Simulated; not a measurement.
C$_{2}$H$_{4}$NO, charge -1, singlet, geometry from GFN2-xTB (a state made from the parent by changing its charge) (a gas-phase anion, which may not be bound at this level); CCSD(T)/STO-3G run with an electronic-structure code.

Here is a job for the program.
Input:
```yaml
crystal:
  periodic: [false, false, false]
  atoms:
    - {symbol: C, position_ang: [-1.44487936, -0.18709527, -0.02399125]}
    - {symbol: N, position_ang: [-0.22781840, -0.42226441, -0.76011972]}
    - {symbol: C, position_ang: [0.86541682, 0.00123629, -0.19983620]}
    - {symbol: O, position_ang: [1.08476800, 0.58714188, 0.87877239]}
    - {symbol: H, position_ang: [-2.13293405, 0.43677800, -0.61660762]}
    - {symbol: H, position_ang: [-1.95868284, -1.14153000, 0.17227513]}
    - {symbol: H, position_ang: [-1.26945368, 0.31497233, 0.93996707]}
    - {symbol: H, position_ang: [1.75443052, -0.23635047, -0.86201101]}
basis:
  gaussian:
    orbitals: STO-3G
total_charge: -1
magnetization: {spin_polarized: false}
correlation: {method: ccsd_t, electrons: outside_noble_gas}
accuracy: high
```

It wrote (shortened):

```
Functional definition: HF
476 factors; integrals over basis functions are off by at most 2.1e-8 eV
mean field evaluation 1: about -5561.2498 eV, gradient 3.3e1 eV
mean field evaluation 2: about -5561.4639 eV, gradient 3.3e1 eV
mean field evaluation 4: about -5564.8817 eV, gradient 2.3e0 eV
mean field evaluation 8: about -5564.9057 eV, gradient 6.3e-5 eV
mean field evaluation 16: about -5561.2490 eV, gradient 3.3e1 eV
mean field -5564.90165411 eV, -204.5063637628 hartree, gradient 1.9e-8 eV, S^2 0.000000; 0 other end points of the search recorded, 0 dependent functions left out; unrestricted orbitals would lower it
4 core orbitals not correlated
reference -5564.90165411 eV, -204.5063637628 hartree; 12, 12 occupied and 8, 8 virtual orbitals, 476 factors
second order -5.59784365 eV of doubles, -0.00000000 eV of singles
cycle   1  -6.10850132 eV  change   -5.1e-1 eV  update   1.0e-1
cycle   2  -6.48166763 eV  change   -3.7e-1 eV  update   3.1e-2
cycle   3  -6.58817236 eV  change   -1.1e-1 eV  update   1.5e-2
cycle   4  -6.59600772 eV  change   -7.8e-3 eV  update   3.4e-3
cycle   5  -6.59540260 eV  change    6.1e-4 eV  update   1.2e-3
cycle   6  -6.59450277 eV  change    9.0e-4 eV  update   3.1e-4
cycle   7  -6.59444746 eV  change    5.5e-5 eV  update   9.4e-5
cycle   8  -6.59445605 eV  change   -8.6e-6 eV  update   3.3e-5
cycle   9  -6.59445690 eV  change   -8.5e-7 eV  update   8.3e-6
cycle  10  -6.59445581 eV  change    1.1e-6 eV  update   2.4e-6
cycle  11  -6.59445438 eV  change    1.4e-6 eV  update   8.5e-7
cycle  12  -6.59445401 eV  change    3.7e-7 eV  update   2.5e-7
cycle  13  -6.59445421 eV  change   -2.0e-7 eV  update   1.0e-7
cycle  14  -6.59445442 eV  change   -2.1e-7 eV  update   4.4e-8
cycle  15  -6.59445448 eV  change   -5.3e-8 eV  update   2.9e-8
cycle  16  -6.59445390 eV  change    5.8e-7 eV  update   9.6e-8
cycle  17  -6.59445391 eV  change   -1.6e-8 eV  update   2.9e-8
cycle  18  -6.59445387 eV  change    4.6e-8 eV  update   9.4e-9
cycle  19  -6.59445386 eV  change   4.9e-10 eV  update   3.6e-9
cycle  20  -6.59445386 eV  change   1.3e-10 eV  update   1.7e-9
perturbative correction -0.26591409 eV, -0.0097721626 hartree
Total energy: -5571.76202207 eV, -204.7584776350 hartree
```
